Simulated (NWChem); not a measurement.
|  | SMILES | formula | geometry optimised at |
|---|---|---|---|
| A | [OH][In]([F])[Br] | InHOBrF | PBE-D3(BJ)/def2-SVP |
| B | [O]=[Cr](=[S])([SH])[SH] | CrH2S3O | PBE-D3(BJ)/def2-SVP |
| C | [SiH3][InH2] | InSiH5 | PBE0/def2-SVP |
| D | [Cl][Cd][I] | CdICl | PBE0/def2-SVP |

**Question.** Rank by dipole moment, lowest first, as NWChem gives it at PBE0/def2-SVP; def2 core potentials past Kr. Flexible species stand in one conformer each, which need not be the lowest.

**Answer.** C (0.21 D), D (0.65 D), A (1.08 D), B (2.83 D)
